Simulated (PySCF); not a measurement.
How the method moves the HOMO and LUMO of `C#C/C(=C/F)CF`

Species: C5H4F2.
Structure used (PBE0-D3(BJ)/def2-SVP), in Å, numbered top down from 1:
```xyz
11
C5H4F2 angstrom
C      2.403   -0.692   -0.063
C      1.271   -0.256   -0.089
C     -0.073    0.216   -0.121
C     -0.314    1.535   -0.183
F     -1.543    2.024   -0.209
C     -1.188   -0.791   -0.073
F     -1.106   -1.549    1.064
H      3.405   -1.077   -0.033
H      0.462    2.304   -0.228
H     -1.119   -1.465   -0.944
H     -2.160   -0.274   -0.097
```

Basis pcSseg-1 throughout (PySCF), one geometry. One conformer (not necessarily the lowest) at the PBE0-D3(BJ)/def2-SVP geometry, without solvent, vibrations or thermal averaging.

Question: How do the orbital energies, the gap and the dipole change with the method?

Answer: 
```json
{"method": "OPBE", "kind": "GGA", "HOMO (eV)": "-6.06", "LUMO (eV)": "-1.86", "gap (eV)": "4.19", "μ (D)": "1.69", "SCF cycles": "17"}
{"method": "B97-D", "kind": "GGA", "HOMO (eV)": "-6.06", "LUMO (eV)": "-1.89", "gap (eV)": "4.17", "μ (D)": "1.76", "SCF cycles": "16"}
{"method": "BP86", "kind": "GGA", "HOMO (eV)": "-6.21", "LUMO (eV)": "-2.07", "gap (eV)": "4.14", "μ (D)": "1.74", "SCF cycles": "15"}
{"method": "LDA", "kind": "LDA", "HOMO (eV)": "-6.32", "LUMO (eV)": "-2.23", "gap (eV)": "4.09", "μ (D)": "1.79", "SCF cycles": "15"}
{"method": "mPW1PW91", "kind": "global hybrid", "HOMO (eV)": "-7.27", "LUMO (eV)": "-1.09", "gap (eV)": "6.18", "μ (D)": "1.89", "SCF cycles": "14"}
{"method": "BHandHLYP", "kind": "global hybrid", "HOMO (eV)": "-8.21", "LUMO (eV)": "0.01", "gap (eV)": "8.23", "μ (D)": "2.03", "SCF cycles": "14"}
{"method": "wB97X-D", "kind": "range-separated hybrid", "HOMO (eV)": "-9.04", "LUMO (eV)": "0.70", "gap (eV)": "9.74", "μ (D)": "1.92", "SCF cycles": "14"}
```

The HOMO spans 2.98 eV, from OPBE down to wB97X-D, and the gap runs from 4.09 eV (LDA) to 9.74 eV (wB97X-D). Over the methods OPBE (0 %), B97-D (0 %), BP86 (0 %), LDA (0 %), mPW1PW91 (25 %), BHandHLYP (50 %), a straight line through the gap against the share of exact exchange rises by 0.82 eV for each 10 % (correlation coefficient 1.000). The dipole ranges from 1.69 D (OPBE) to 2.03 D (BHandHLYP). This basis has no diffuse functions.

Wall time of the runs with 11 atoms in the input: mPW1PW91/pcSseg-1 NMR shielding, 11 s; BHandHLYP/pcSseg-1 NMR shielding, 11 s; LDA/pcSseg-1 NMR shielding, 13 s; wB97X-D/pcSseg-1 NMR shielding, 14 s; BP86/pcSseg-1 NMR shielding, 16 s; B97-D/pcSseg-1 NMR shielding, 17 s; OPBE/pcSseg-1 NMR shielding, 17 s. They ran on one thread of Arm Neoverse V1. The times give a sense of scale, and aren't a controlled comparison. The hosts were shared with other jobs, which can slow a run.
